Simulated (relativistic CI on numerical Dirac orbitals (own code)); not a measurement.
**Ts CIV: sensitivity of the levels to the model**

Base calculation: Dirac-Coulomb-Breit CI, KLI orbitals optimised for each configuration, QED by a radiative potential, unscaled Slater integrals.

Configurations in the expansion (outside the closed core [Ne]): 3s2.3p2, 3s2.3p.3d, 3s.3p3, 3s2.3d2, 3p4, 3s.3p2.3d, 3p2.3d2, 3s.3p.3d2, 3p3.3d, 3s2.3d.4s, 3s2.3p.4s, 3s2.3d.4p, 3s2.3p.4p, 3s.3p.3d.4s, 3s2.3p.4d, 3s2.3p.4f. Levels of other configurations are missing.

Variants: (1) P86 correlation estimate; (2) one mean potential for all configurations. Shifts of the energy above 3s2.3p2 3P_0, in eV, for the lowest level and the first level of each name with at least 55 % of one term (blank where a level changes its place among those of its configuration and J or its character, or is not in the variant):

```tsv
Level	Base	Δ(1)	Δ(2)
3s2.3p2 3P_0	0.00	0.00	0.00
3s2.3p2 3P_1	3869.64	0.00	-0.02
3s2.3p2 1D_2	3882.21	0.00	-0.02
3s2.3p.3d 3F°_2	4258.98	+0.13	-1.49
3s2.3p2 3P_2	7774.73	0.00	-0.05
3s2.3p2 1S_0	7811.71	0.00	-0.05
3s.3p3 3D°_3	8084.22	+0.06	+0.06
3s.3p3 3P°_0	8099.67	+0.07	-0.18
3s2.3p.3d 3P°_0	8227.28	+0.12	-1.18
3s.3p2.3d 5D_0	8427.60	+0.19	-1.27
3s2.3p.3d 3F°_4	8826.35	+0.14	-1.45
3s2.3p.3d 3D°_3	8878.38	+0.14	-1.46
3s2.3p.3d 1P°_1	8900.60	+0.14	-1.46
3s.3p2.3d 3G_5	9130.96	+0.20	-1.30
```

At this charge energies of transitions that change n are usually good to better than 1 %, and those within a shell (Δn = 0) to a few per cent.

Ionisation energy from the two ground configurations alone: base 21947.6 eV.

LS names give the leading component of a level, which can be under half, so a name can repeat, a term be missing and a line seem to break the LS rules.

Timing: 3 timed runs behind this took 0.41 to 0.52 s of wall time each, on one thread (processor not recorded).
